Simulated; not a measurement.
Consider the ligand exchange at a Ti–Cl bond: `CC(C)[NH][Ti]([Cl])([Cl])[Cl]` + `CC(C)N` → `CC(C)[NH][Ti]([Cl])([Cl])[NH]C(C)C` + HCl.

Calculated with an electronic-structure code (gas phase, PBE0-D4/def2-TZVP geometries, no zero-point term in ΔE). CBS: MP2 limit from def2 TZ/QZ plus the TZ coupled-cluster correction, frozen cores. This one scheme is used for every species. DFT in def2-TZVPP. For Ti outer-core shells are correlated without core-valence functions, which leaves a few kJ/mol of doubt a bond. Scalar relativity is left out up to krypton. Each species was taken in one conformer, which may not be the lowest.

Q: Is it downhill or uphill in electronic energy at CCSD(T)/CBS, and by how much? (Best estimate.)

A: the program gave: Uphill: ΔE = +14.2 kcal/mol.

Q: What do these levels give: r2SCANh-D4, r2SCAN, r2SCANh, HF/def2-TZVPP, CCSD(T)/def2-TZVPP, SCS-MP2/def2-QZVPP? (An estimate is asked.)

A: the program gave: r2SCANh-D4 17.3, r2SCAN 18.5, r2SCANh 18.6, HF/def2-TZVPP 20.6, CCSD(T)/def2-TZVPP 14.0, SCS-MP2/def2-QZVPP 15.9 kcal/mol.

Largest T1 diagnostic among the species: 0.022, so the coupled-cluster value is less sure than usual.

Leaving LDA and LC-ωPBE aside and taking each functional with its dispersion term where it has one, the values, not all of them listed here, spread over 3.0 kcal/mol, from revPBE-D4 to B97M-V. LDA lies −2.5 kcal/mol from PBE without D4. In def2-TZVPP, CCSD(T) changes the Hartree–Fock value by −6.7 kcal/mol (the triples alone add −0.5 kcal/mol) and MP2 changes it by −5.2 kcal/mol. The D4 term adds −3.3 kcal/mol with B3LYP and −2.3 kcal/mol with PBE0; it sums over pairs of atoms, weighted by their polarisabilities, and B3LYP, whose exchange is more repulsive, gets the larger term.

B3LYP here is the variant with VWN-RPA as its local correlation; programs differ in this.

Wall times of runs on species here (2 to 16 atoms): CCSD(T)/def2-QZVPP single point, 0.95 s on 2 threads; PBE0-D4/def2-TZVP vibrational analysis (3 runs), 1.5 s to 4.6 min each on 2 to 5 threads, plus one NVIDIA H100 GPU for one of the runs. They ran on AMD EPYC 7R13 or Arm Neoverse V2 (where recorded). Some hosts and some GPUs were shared, so the times are rough. The program was a development build.
